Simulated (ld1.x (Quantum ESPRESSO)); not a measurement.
revPBE TM dataset for Zn (Z = 30), fully relativistic all-electron reference.

| Quantity | Value |
| --- | --- |
| Element | Zn (Z = 30) |
| Generator | ld1.x (Quantum ESPRESSO) 7.5 |
| Type | norm-conserving Troullier–Martins (Kleinman–Bylander form) |
| Functional | revPBE |
| Relativity | fully relativistic |
| Frozen core | [Ne] |
| Valence charge | 20 |
| Reference configuration | 3s2 3p6 3d10 4s2 4p0 |
| Partial waves | 3s (bound): rc 0.85 bohr; 3d (bound): rc 0.85 bohr; 3p (bound): rc 0.70 bohr |
| Local potential | the p channel |
| Core correction | a·sin(br)/r model core, default radius (core density twice the valence density) |

Open shells are filled in proportion to 2j + 1 (rel_dist='average').

Occupied shells without a wave of their own: 4s. They enter only through the test configuration that unscreens the potential, and ld1.x also counts them in the model core charge.

Calculated quality:

* Largest excitation error: -2218 meV (all-electron minus pseudo) for 3s2 3p6 3d8 4s0 4p0, out of 7 test configurations

A Bessel basis up to 400 Ry misses an occupied level by 3.03 Ry, so cutoffs and ghosts were not judged. The potential misses its own reference levels by up to 2.1 eV, so it is not fit for use. ld1.x takes every shell without a wave as core, so the model core holds the 4s electrons as well and exchange and correlation see them twice. This cancels in the reference configuration, but the file is broken for other ones, and its errors say nothing about a proper core correction.

Generation and tests took about 2.2 s on one core of a shared server CPU.
